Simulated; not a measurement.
`CC(C)BO` and `CC(C)BCl` differ in one atom or group.

PBE0-D4/def2-TZVP geometries, multiplicity 1. Each molecule was computed in one conformer, which needn't be the lowest.

```tsv
property	`CC(C)BO`
ideal-gas entropy at 298 K and 1 bar (rigid rotor, harmonic PBE0-D4/def2-TZVP) / J/(mol·K)	338
HOMO–LUMO gap (ωB97M-V/def2-TZVPP) / eV	12.35
HOMO energy (PBE0/def2-TZVPP) / eV	-8.02
HOMO–LUMO gap (B3LYP/def2-TZVPP) / eV	7.73
size of the dipole moment (B3LYP/def2-TZVPP) / D	1.80
HOMO–LUMO gap (PBE0/def2-TZVPP) / eV	8.16
```

(1) Give the same properties after the change, and the shifts. (Best estimate.)

Answers

(1) The program gave:
```json
{"property": "ideal-gas entropy at 298 K and 1 bar (rigid rotor, harmonic PBE0-D4/def2-TZVP) / J/(mol·K)", "`CC(C)BCl`": "346", "shift": "8"}
{"property": "HOMO–LUMO gap (ωB97M-V/def2-TZVPP) / eV", "`CC(C)BCl`": "11.23", "shift": "-1.12"}
{"property": "HOMO energy (PBE0/def2-TZVPP) / eV", "`CC(C)BCl`": "-8.17", "shift": "-0.15"}
{"property": "HOMO–LUMO gap (B3LYP/def2-TZVPP) / eV", "`CC(C)BCl`": "6.55", "shift": "-1.18"}
{"property": "size of the dipole moment (B3LYP/def2-TZVPP) / D", "`CC(C)BCl`": "1.29", "shift": "-0.51"}
{"property": "HOMO–LUMO gap (PBE0/def2-TZVPP) / eV", "`CC(C)BCl`": "6.97", "shift": "-1.19"}
```

With PBE0 the HOMO falls by 0.15 eV and the LUMO falls by 1.33 eV, so the gap narrows by about 1.18 eV. PBE moves the HOMO by -0.19 eV and ωB97M-V by -0.12 eV. The zero-point energy changes by -37.5 kJ/mol with -3 modes. Dipoles are sizes alone; their direction can turn. Modes under 60 cm⁻¹, often nearly free rotors, make the harmonic entropy too high.

B3LYP here is the variant with VWN-RPA as its local correlation; programs differ in this.

Positive LUMOs are unbound, so they and the gaps depend on the basis.

Wall times of runs on species here (13 to 14 atoms): PBE0-D4/def2-TZVPP single point (2 runs), 3.2 s each; B97M-V/def2-TZVPP single point (2 runs), 10 to 11 s each; wB97M-V/def2-TZVPP single point (2 runs), 13 s each; PBE0-D4/def2-TZVP relaxation (2 runs), 48 to 49 s each; PBE0-D4/def2-TZVP vibrational analysis (2 runs), 3.2 min each. They ran on 4 threads of Arm Neoverse V1. The hosts were shared with other jobs. The program was a development build.
